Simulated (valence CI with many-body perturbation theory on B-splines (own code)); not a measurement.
# Tl60+: what the settings do

Computed by configuration interaction combined with many-body perturbation theory (CI+MBPT): three valence electrons over a frozen Dirac-Fock core [Ar], radial functions for each j: 6 s, 6 p, 5 d, 5 f, 1 g, with the one-electron correlation potential Σ1 (screened to all orders), the two-electron term Σ2, the three-electron term Σ3, Breit, model QED; selected single and double excitations, second order for the rest, scaled by the run's own slope (own B-spline code, finite nucleus).

The last digits are not significant, and no measured levels were compared; by estimate large intervals hold to a few tenths of a per cent, small ones and those within an open d or f shell to about a per cent. The list stops below the first excitations out of the core. Only levels of the ground parity were solved; by the run's estimate the other parity begins above the list, which can be wrong where configurations are misplaced.

The reference run has the lowest level (3d3/2^3) J=3/2 and an ionisation energy of 6393.50 eV. Its largest variational space holds 2182 state functions.

Levels are named by their leading jj configuration (3d3/2^4 stands for four electrons in 3d with j = 3/2), which in mixed levels can hold well under half, so a name can repeat and another be missing. Letters in brackets count levels of one name in rising energy.

Changed runs:
A. correlating orbitals by l 3 3 3 3 1 → 2 2 3 2 0; natural orbitals for correlation on → off
B. hole-hole ladder in Σ2 on → off
C. correlating orbitals by l 3 3 3 3 1 → 6 3 4 3 3
D. start configuration 3d3 → 4d3 (bad on purpose)

Excitation energies of the reference run in cm⁻¹, and shifts in cm⁻¹:

```csv
Level,Reference,A,B,C
(3d3/2^2 3d5/2) J=5/2 [a],838515,-1027,-4317,+177
(3d3/2^2 3d5/2) J=3/2,893951,-504,-2497,+65
(3d3/2^2 3d5/2) J=9/2,924718,-541,-6715,-24
(3d3/2^2 3d5/2) J=7/2,930398,-501,-4599,+7.0
(3d3/2^2 3d5/2) J=1/2,943202,-93,-660,-36
(3d3/2^2 3d5/2) J=5/2 [b],1163620,+1411,+3876,-281
(3d3/2 3d5/2^2) J=7/2 [a],1753440,-1186,-5550,+174
(3d3/2 3d5/2^2) J=9/2,1796140,-1020,-6798,+97
(3d3/2 3d5/2^2) J=3/2,1845770,-332,-157,+41
(3d3/2 3d5/2^2) J=1/2,1872710,-49,+235,-64
(3d3/2 3d5/2^2) J=11/2,1879550,-495,-8316,-74
(3d3/2 3d5/2^2) J=5/2 [a],1881760,-223,-1789,-3.5
Ionisation energy (eV),6393.50,-0.33,-0.87,+0.046
```

Run D: It gave no result: the start configuration must fill the lowest shells above the core. The program said: "4d is not the lowest shell of its kind above the core".

Run times: 4 of the runs behind this took 14 to 16 s of wall time each, on one thread of Arm Neoverse V1. The hosts were shared with other jobs.
